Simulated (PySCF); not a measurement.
Zr(C5H4Et)Cl3, C7H9Cl3Zr (singlet state).
SMILES: `CC[c-]12->[Zr+]345([Cl])([Cl])([Cl])<-[cH]([cH]->3[cH]->41)[cH]->52`

The closed-shell ground state was solved at several levels (PySCF, density fitting, gas phase). Geometry: PBE0-D3(BJ)/def2-SVP; no solvent, vibrations or thermal averaging. Atoms past krypton carry effective core potentials; spin–orbit coupling is left out.

```tsv
level	basis functions	HOMO (eV)	LUMO (eV)	gap (eV)	dipole (D)
KT2/pcSseg-1 (def2-TZVP on Zr)	276	-6.76	-2.95	3.81	4.62
PBE0/pcSseg-1 (def2-TZVP on Zr)	276	-7.83	-2.08	5.75	4.85
```

(1) Estimate the row for B3LYP/def2-SVPD, a basis of 327 functions; the other rows only guide the guess.

(2) Over all these levels, which gives the widest orbital gap and which the narrowest?

(3) How far do the dipole and the HOMO energy spread over the levels?

## Answers

(1) HOMO -7.54 eV, LUMO -2.25 eV, gap 5.29 eV, dipole 4.66 D.

(2) PBE0/pcSseg-1 (def2-TZVP on Zr) (global hybrid, 25 % exact exchange) has the widest, 5.75 eV, and KT2/pcSseg-1 (def2-TZVP on Zr) (GGA) the narrowest, 3.81 eV. The two share the basis. From the narrowest to the widest the HOMO moves by -1.07 eV and the LUMO by +0.87 eV.

(3) The dipole runs from 4.62 to 4.85 D (mean 4.71 D) and the HOMO from -7.83 to -6.76 eV.

Wall times with 20 atoms in the input: PBE0/pcSseg-1 Zr:def2-TZVP NMR shielding, 90 s; KT2/pcSseg-1 Zr:def2-TZVP NMR shielding, 1.9 min; TDDFT B3LYP/def2-SVPD, 2.3 min. They ran on one thread of Arm Neoverse V2. This isn't a like-for-like benchmark. The hosts were shared with other jobs, which can slow a run.
